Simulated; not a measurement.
Isolated molecules relaxed with PBE0-D4/def2-TZVP; ΔE leaves out vibrations. CBS: MP2 limit from def2 TZ/QZ plus the TZ coupled-cluster correction, frozen cores. This one scheme is used for every species. Functionals use def2-TZVPP. For Ge outer-core shells are correlated without core-valence functions, which leaves a few kJ/mol of doubt a bond. Scalar relativity is left out up to krypton. One conformer a species, not always the lowest.

Consider the hydrogenolysis of a Ge–O bond: `CC[O][Ge]([F])([F])[O]CC` + H₂ → `CC[O][GeH]([F])[F]` + `CCO`.

`CC[O][Ge]([F])([F])[O]CC`:

Cartesian coordinates in Å:
```
C 2.086 0.405 -2.405
C 1.633 0.736 -1.007
O 1.582 -0.477 -0.254
Ge 0.954 -0.462 1.365
F 1.856 0.588 2.368
F 1.164 -2.053 1.956
O -0.699 0.051 1.516
C -1.734 -0.687 0.862
C -3.032 0.053 1.052
H 3.072 -0.062 -2.386
H 1.387 -0.284 -2.883
H 2.144 1.315 -3.007
H 2.329 1.437 -0.532
H 0.644 1.211 -1.027
H -1.505 -0.793 -0.206
H -1.798 -1.693 1.291
H -2.973 1.052 0.615
H -3.848 -0.490 0.569
H -3.262 0.154 2.113
```

H₂:

Z-matrix (Å, degrees):
```
H
H 1 0.746
```

`CC[O][GeH]([F])[F]`:

Z-matrix (Å, degrees):
```
C
C 1 1.507
H 1 1.091 2 110.4
H 1 1.092 2 110.6 3 -120.0
H 1 1.093 2 110.2 3 119.9
O 2 1.426 1 108.3 3 60.0
H 2 1.098 1 110.2 3 -179.4
H 2 1.096 1 110.5 3 -60.5
Ge 6 1.740 2 120.6 1 180.0
F 9 1.723 6 108.7 2 54.3
F 9 1.712 6 105.2 2 167.9
H 9 1.525 6 116.9 2 -69.3
```

`CCO`:

Z-matrix (Å, degrees):
```
C
C 1 1.513
H 1 1.092 2 110.6
H 1 1.093 2 110.8 3 120.4
H 1 1.095 2 111.1 3 -120.1
O 2 1.413 1 112.9 3 56.8
H 2 1.099 1 110.2 3 -178.8
H 2 1.093 1 110.3 3 -60.9
H 6 0.961 2 108.2 1 58.8
```

```tsv
level	ΔE (kJ/mol)
PBE0-D4	15.9
ωB97X-V	22.4
revPBE	4.8
CCSD(T)/def2-TZVPP	28.9
```

(1) What does CCSD(T)/CBS give? (Estimate.)

Largest T1 diagnostic among the species: 0.012.

## Answers

(1) The program gave: +25.3 kJ/mol. The listed levels differ from it by -9.4, -2.9, -20.5, 3.6 kJ/mol.

Leaving LDA and LC-ωPBE aside and taking each functional with its dispersion term where it has one, the values, not all of them listed here, spread over 10.4 kJ/mol, from HSE06-D4 to r2SCAN-D4. LDA lies +3.8 kJ/mol from PBE without D4. The D4 term adds +14.2 kJ/mol with B3LYP and +8.5 kJ/mol with PBE0; it sums over pairs of atoms, weighted by their polarisabilities, and B3LYP, whose exchange is more repulsive, gets the larger term. From r2SCAN to r2SCAN0 (25 % exact exchange), in def2-TZVPP and without D4, ΔE moves by −4.1 kJ/mol.

CCSD(T)/CBS has its own doubt, a few kJ/mol and more with outer-core shells, so smaller differences from it don't rank the levels.

B3LYP here is the variant with VWN-RPA as its local correlation; programs differ in this.

Wall times of runs on species here (2 to 19 atoms): PBE0-D4/def2-TZVPP single point (4 runs), 0.05 to 17 s each on 2 to 4 threads, plus one NVIDIA H100 GPU for 2 of the runs; wB97X-V/def2-TZVPP single point (4 runs), 0.15 to 19 s each on 2 to 4 threads, plus one NVIDIA H100 GPU for 2 of the runs; PBE0-D4/def2-TZVP relaxation (4 runs), 0.15 to 37 s each on 2 to 4 threads, plus one NVIDIA H100 GPU for 2 of the runs; PBE0-D4/def2-TZVP vibrational analysis (3 runs), 0.15 s to 2.6 min each on 2 threads, plus one NVIDIA H100 GPU for one of the runs. The processor was AMD EPYC 7R13 (where recorded). Some hosts and some GPUs were shared with other jobs. The program was a development build.
